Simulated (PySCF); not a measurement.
Protons, H atoms and electrons added to or taken from COC=O. All species are isolated molecules in the gas phase. One relaxed conformer stands for each flexible species; it need not be the lowest. Strings in code marks are SMILES.

Quantity: electronic energy of isomers of C2H3O2 (charge -1) relative to `CO[C-]=O` (C–O–C–O torsion 0°), in kJ/mol. Levels without diffuse functions put anions too high.

Level 1: PBE-D3(BJ)/def2-TZVPD // r2SCAN-D4/def2-TZVPD (PySCF)
Level 2: B3LYP/6-31G* // r2SCAN-D4/def2-TZVPD (PySCF)
Level 3: BP86/6-31G* // r2SCAN-D4/def2-TZVPD (PySCF)
Level 4: PBE/6-31G* // r2SCAN-D4/def2-TZVPD (PySCF)

```
species                                  level 1  level 2  level 3  level 4
---------------------------------------  -------  -------  -------  -------
`[CH2-]OC=O` (not the most acidic site)     54.8     65.7     54.7     52.0
```
